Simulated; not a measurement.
# Nudged elastic band run: AsBFH₅OSi

input.yaml

```yaml
crystal:
  periodic: [false, false, false]
  atoms:
    - { symbol: O, position_ang: [-2.483039, 0.784716, 0.1819] }
    - { symbol: Si, position_ang: [-1.192408, -0.312644, 0.305712] }
    - { symbol: B, position_ang: [0.63623, 0.544967, -0.080206] }
    - { symbol: F, position_ang: [0.704208, 1.861988, -0.358386] }
    - { symbol: As, position_ang: [2.427493, -0.470715, 0.110045] }
    - { symbol: H, position_ang: [-2.30457, 1.648327, 0.594046] }
    - { symbol: H, position_ang: [-1.12756, -0.984698, 1.663654] }
    - { symbol: H, position_ang: [-1.477111, -1.390974, -0.704171] }
    - { symbol: H, position_ang: [3.008674, 0.046412, -1.216294] }
    - { symbol: H, position_ang: [1.891084, -1.778679, -0.4934] }
basis:
  gaussian: { orbitals: def2-SVP }
hamiltonian:
  xc: revpbe
neb:
  order_check: false
  images: 7
  f_tol: 0.03
  max_iterations: 60
  final_atoms:
    - { symbol: O, position_ang: [-2.28459853, 0.52146877, 0.21590931] }
    - { symbol: Si, position_ang: [-0.98043593, -1.13532954, 0.21092621] }
    - { symbol: B, position_ang: [0.55447565, 0.17848912, -0.0389547] }
    - { symbol: F, position_ang: [0.22392526, 1.46964617, -0.41804787] }
    - { symbol: As, position_ang: [2.58569202, -0.16661309, 0.19311036] }
    - { symbol: H, position_ang: [-1.69225306, 1.28609497, 0.01662957] }
    - { symbol: H, position_ang: [-0.87242162, -1.12739473, 1.74573857] }
    - { symbol: H, position_ang: [-2.8610071, 0.43430026, -0.56893006] }
    - { symbol: H, position_ang: [2.93198366, 0.16521021, -1.27256096] }
    - { symbol: H, position_ang: [2.47764065, -1.67717215, -0.08092044] }
  initial_path:
    images:
      - { positions_ang: [[-2.483039, 0.784716, 0.1819], [-1.192408, -0.312644, 0.305712], [0.63623, 0.544967, -0.080206], [0.704208, 1.861988, -0.358386], [2.427493, -0.470715, 0.110045], [-2.30457, 1.648327, 0.594046], [-1.12756, -0.984698, 1.663654], [-1.477111, -1.390974, -0.704171], [3.008674, 0.046412, -1.216294], [1.891084, -1.778679, -0.4934]] }
      - { positions_ang: [[-2.37426461, 0.68596575, 0.02364437], [-1.11071334, -0.34461566, 0.31611776], [0.66482154, 0.55583481, 0.01458926], [0.7530029, 1.87599533, -0.04228204], [2.43361967, -0.39889914, -0.0670424], [-2.30262889, 1.54030176, 0.47579345], [-1.15416395, -0.90623602, 1.68419774], [-1.48182244, -1.22381787, -0.70777261], [2.66796431, -0.11428401, -1.36342583], [1.98718582, -1.72154495, -0.33091971]] }
      - { positions_ang: [[-2.26549022, 0.58721549, -0.13461125], [-1.02901868, -0.37658731, 0.32652352], [0.69341308, 0.56670261, 0.10938453], [0.80179779, 1.89000266, 0.27382193], [2.43974634, -0.32708328, -0.24412981], [-2.30068779, 1.43227653, 0.3575409], [-1.1807679, -0.82777403, 1.70474149], [-1.48653387, -1.05666174, -0.71137422], [2.32725461, -0.27498003, -1.51055766], [2.08328763, -1.6644109, -0.16843941]] }
      - { positions_ang: [[-2.15671583, 0.48846524, -0.29286688], [-0.94732402, -0.40855897, 0.33692927], [0.72200462, 0.57757042, 0.20417979], [0.85059269, 1.90400998, 0.58992589], [2.44587302, -0.25526742, -0.42121721], [-2.29874668, 1.32425129, 0.23928836], [-1.20737186, -0.74931205, 1.72528523], [-1.49124531, -0.88950561, -0.71497583], [1.98654492, -0.43567604, -1.65768949], [2.17938945, -1.60727685, -0.00595912]] }
      - { positions_ang: [[-2.04794144, 0.38971498, -0.45112251], [-0.86562936, -0.44053062, 0.34733503], [0.75059616, 0.58843822, 0.29897505], [0.89938759, 1.91801731, 0.90602985], [2.45199969, -0.18345156, -0.59830462], [-2.29680557, 1.21622605, 0.12103581], [-1.23397581, -0.67085007, 1.74582898], [-1.49595674, -0.72234948, -0.71857745], [1.64583522, -0.59637205, -1.80482132], [2.27549126, -1.5501428, 0.15652118]] }
      - { positions_ang: [[-2.10710571, 0.42265343, -0.28436455], [-0.894331, -0.61423035, 0.31323283], [0.70156603, 0.48595095, 0.21449261], [0.73052201, 1.80592453, 0.57501042], [2.48542277, -0.17924194, -0.40045087], [-2.14566744, 1.23369328, 0.09493425], [-1.14358726, -0.78498623, 1.74580637], [-1.83721933, -0.43318704, -0.6811656], [1.96737233, -0.40597649, -1.67175623], [2.32602861, -1.58190014, 0.09716077]] }
      - { positions_ang: [[-2.16626998, 0.45559188, -0.1176066], [-0.92303264, -0.78793008, 0.27913062], [0.6525359, 0.38346367, 0.13001017], [0.56165642, 1.69383174, 0.24399099], [2.51884586, -0.17503232, -0.20259713], [-1.99452932, 1.25116051, 0.06883269], [-1.05319872, -0.8991224, 1.74578377], [-2.17848192, -0.14402461, -0.64375375], [2.28890944, -0.21558092, -1.53869114], [2.37656595, -1.61365747, 0.03780037]] }
      - { positions_ang: [[-2.22543426, 0.48853033, 0.04915136], [-0.95173428, -0.96162981, 0.24502842], [0.60350577, 0.2809764, 0.04552774], [0.39279084, 1.58173895, -0.08702844], [2.55226894, -0.17082271, -0.00474338], [-1.84339119, 1.26862774, 0.04273113], [-0.96281017, -1.01325856, 1.74576117], [-2.51974451, 0.14513783, -0.60634191], [2.61044655, -0.02518536, -1.40562605], [2.4271033, -1.64541481, -0.02156003]] }
      - { positions_ang: [[-2.28459853, 0.52146877, 0.21590931], [-0.98043593, -1.13532954, 0.21092621], [0.55447565, 0.17848912, -0.0389547], [0.22392526, 1.46964617, -0.41804787], [2.58569202, -0.16661309, 0.19311036], [-1.69225306, 1.28609497, 0.01662957], [-0.87242162, -1.12739473, 1.74573857], [-2.8610071, 0.43430026, -0.56893006], [2.93198366, 0.16521021, -1.27256096], [2.47764065, -1.67717215, -0.08092044]] }
```

Launched with:

```bash
$ dft run input.yaml --threads 2 --pin off --max-ram 3072MiB --backend cpu --events-out ev --progress --plain --runs-dir out
```

Output, in part (warnings, iteration lines, the closing report on the highest movable image, with atoms numbered from 0):

```
NEB end point (image 0): max|allowed force component| = 1.216e-2 eV/Å (the criterion of neb.relax_end_points is 1.000e-2)
NEB end point (image 8): max|allowed force component| = 8.130e-3 eV/Å (the criterion of neb.relax_end_points is 1.000e-2)
NEB iter   1: max|band force component| = 1.467e1 eV/Å  barrier→ = 6.3955 eV  barrier← = 4.5251 eV  Δτ_max = 0.2000 Å  (252 SCF iters)
NEB iter   2: max|band force component| = 5.135e0 eV/Å  barrier→ = 4.0542 eV  barrier← = 2.1838 eV  Δτ_max = 0.2000 Å  (235 SCF iters)
NEB iter   3: max|band force component| = 2.001e0 eV/Å  barrier→ = 3.3995 eV  barrier← = 1.5290 eV  Δτ_max = 0.2000 Å  (235 SCF iters)
NEB iter   4: max|band force component| = 1.369e0 eV/Å  barrier→ = 3.1407 eV  barrier← = 1.2702 eV  Δτ_max = 0.2000 Å  (243 SCF iters)
NEB iter   5: max|band force component| = 1.303e0 eV/Å  barrier→ = 3.0456 eV  barrier← = 1.1752 eV  Δτ_max = 0.2000 Å  (212 SCF iters)
NEB iter   6: max|band force component| = 8.677e-1 eV/Å  barrier→ = 2.8840 eV  barrier← = 1.0136 eV  Δτ_max = 0.2000 Å  (220 SCF iters)
NEB iter   7: max|band force component| = 1.082e0 eV/Å  barrier→ = 2.6927 eV  barrier← = 0.8222 eV  Δτ_max = 0.2000 Å  (225 SCF iters)
NEB iter   8: max|band force component| = 5.184e-1 eV/Å  barrier→ = 2.7938 eV  barrier← = 0.9233 eV  Δτ_max = 0.2000 Å  (222 SCF iters)
NEB iter   9: max|band force component| = 5.420e-1 eV/Å  barrier→ = 2.7497 eV  barrier← = 0.8793 eV  Δτ_max = 0.1002 Å  (215 SCF iters)
NEB iter  10: max|band force component| = 4.794e-1 eV/Å  barrier→ = 2.7158 eV  barrier← = 0.8454 eV  CI = image 5  Δτ_max = 0.1000 Å  (207 SCF iters)
NEB iter  11: max|band force component| = 3.476e-1 eV/Å  barrier→ = 2.7139 eV  barrier← = 0.8434 eV  CI = image 5  Δτ_max = 0.0998 Å  (207 SCF iters)
NEB iter  12: max|band force component| = 3.312e-1 eV/Å  barrier→ = 2.7105 eV  barrier← = 0.8400 eV  CI = image 5  Δτ_max = 0.0998 Å  (206 SCF iters)
NEB iter  13: max|band force component| = 2.701e-1 eV/Å  barrier→ = 2.7040 eV  barrier← = 0.8335 eV  CI = image 5  Δτ_max = 0.0486 Å  (203 SCF iters)
NEB iter  14: max|band force component| = 1.683e-1 eV/Å  barrier→ = 2.7002 eV  barrier← = 0.8297 eV  CI = image 5  Δτ_max = 0.0956 Å  (207 SCF iters)
NEB iter  15: max|band force component| = 9.860e-2 eV/Å  barrier→ = 2.6980 eV  barrier← = 0.8276 eV  CI = image 5  Δτ_max = 0.0347 Å  (210 SCF iters)
NEB iter  16: max|band force component| = 7.667e-2 eV/Å  barrier→ = 2.6969 eV  barrier← = 0.8264 eV  CI = image 5  Δτ_max = 0.0640 Å  (210 SCF iters)
NEB iter  17: max|band force component| = 1.435e-1 eV/Å  barrier→ = 2.6965 eV  barrier← = 0.8260 eV  CI = image 5  Δτ_max = 0.0320 Å  (212 SCF iters)
NEB iter  18: max|band force component| = 9.328e-2 eV/Å  barrier→ = 2.6963 eV  barrier← = 0.8259 eV  CI = image 5  Δτ_max = 0.0319 Å  (209 SCF iters)
NEB iter  19: max|band force component| = 5.852e-2 eV/Å  barrier→ = 2.6961 eV  barrier← = 0.8257 eV  CI = image 5  Δτ_max = 0.0319 Å  (216 SCF iters)
NEB iter  20: max|band force component| = 3.986e-2 eV/Å  barrier→ = 2.6960 eV  barrier← = 0.8256 eV  CI = image 5  Δτ_max = 0.0319 Å  (209 SCF iters)
NEB iter  21: max|band force component| = 3.449e-2 eV/Å  barrier→ = 2.6960 eV  barrier← = 0.8255 eV  CI = image 5  Δτ_max = 0.0319 Å  (187 SCF iters)
NEB iter  22: max|band force component| = 2.666e-2 eV/Å  barrier→ = 2.6959 eV  barrier← = 0.8255 eV  CI = image 5  Δτ_max = 0.0000 Å  (392 SCF iters)
Total energy: -74217.21519105 eV, -2727.4323520359 hartree
Atom 0 at    -2.482807     0.628457     0.470346 Å, force    -0.000407     0.002283     0.003458 eV/Å
Atom 1 at    -0.961699    -0.609826     0.278204 Å, force     0.002241     0.001623     0.000747 eV/Å
Atom 2 at     0.701776     0.470156    -0.074586 Å, force    -0.000734    -0.000797     0.003455 eV/Å
Atom 3 at     0.594681     1.747835    -0.514344 Å, force     0.001223    -0.000338     0.000160 eV/Å
Atom 4 at     2.607748    -0.313064     0.123960 Å, force    -0.000206     0.000855    -0.002400 eV/Å
Atom 5 at    -2.248389     1.450430    -0.016262 Å, force     0.000339     0.000208    -0.000305 eV/Å
Atom 6 at    -0.893494    -1.267546     1.636996 Å, force    -0.000154     0.000288    -0.001731 eV/Å
Atom 7 at    -2.401484    -0.305301    -0.443661 Å, force    -0.001005    -0.003897    -0.004368 eV/Å
Atom 8 at     2.999445    -0.083440    -1.347734 Å, force    -0.001073    -0.000804    -0.000379 eV/Å
Atom 9 at     2.167223    -1.769000    -0.110018 Å, force    -0.000225     0.000579     0.001362 eV/Å
Dipole moment:    -0.081523     0.149404    -0.165645 e Å
```

The run converged. Beside the main top the profile has a ripple of under 15 meV (maxima at images 1, 5), which may be a very shallow well or noise. Neighbouring images differ by up to 1.3 eV, so the band resolves the path poorly. A vibrational analysis at the climbing image gives one clearly imaginary mode, 1278i cm⁻¹: a first-order saddle point. The orbitals stay closed-shell, which can raise the energy where a bond breaks towards radicals; this wasn't checked here.

Final band (atoms are numbered from 1 in the order of the input):

```json
{"image": "0", "path coordinate (Å)": "0.00", "energy (eV)": "0.00", "Si2–H8 (Å)": "1.50", "O1–H8 (Å)": "2.56"}
{"image": "1", "path coordinate (Å)": "0.53", "energy (eV)": "0.01", "Si2–H8 (Å)": "1.51", "O1–H8 (Å)": "2.63"}
{"image": "2", "path coordinate (Å)": "1.06", "energy (eV)": "0.00", "Si2–H8 (Å)": "1.52", "O1–H8 (Å)": "2.67"}
{"image": "3", "path coordinate (Å)": "1.60", "energy (eV)": "0.19", "Si2–H8 (Å)": "1.51", "O1–H8 (Å)": "2.44"}
{"image": "4", "path coordinate (Å)": "2.13", "energy (eV)": "1.43", "Si2–H8 (Å)": "1.50", "O1–H8 (Å)": "1.90"}
{"image": "5", "path coordinate (Å)": "2.66", "energy (eV)": "2.70", "Si2–H8 (Å)": "1.64", "O1–H8 (Å)": "1.31"}
{"image": "6", "path coordinate (Å)": "3.25", "energy (eV)": "2.07", "Si2–H8 (Å)": "2.20", "O1–H8 (Å)": "0.99"}
{"image": "7", "path coordinate (Å)": "3.84", "energy (eV)": "1.90", "Si2–H8 (Å)": "2.54", "O1–H8 (Å)": "0.98"}
{"image": "8", "path coordinate (Å)": "4.43", "energy (eV)": "1.87", "Si2–H8 (Å)": "2.57", "O1–H8 (Å)": "0.98"}
```

Run time: 120 s on 2 threads of AMD EPYC 9R45 96-Core Processor (Zen 5) (shared host), peak memory 0.19 GiB.
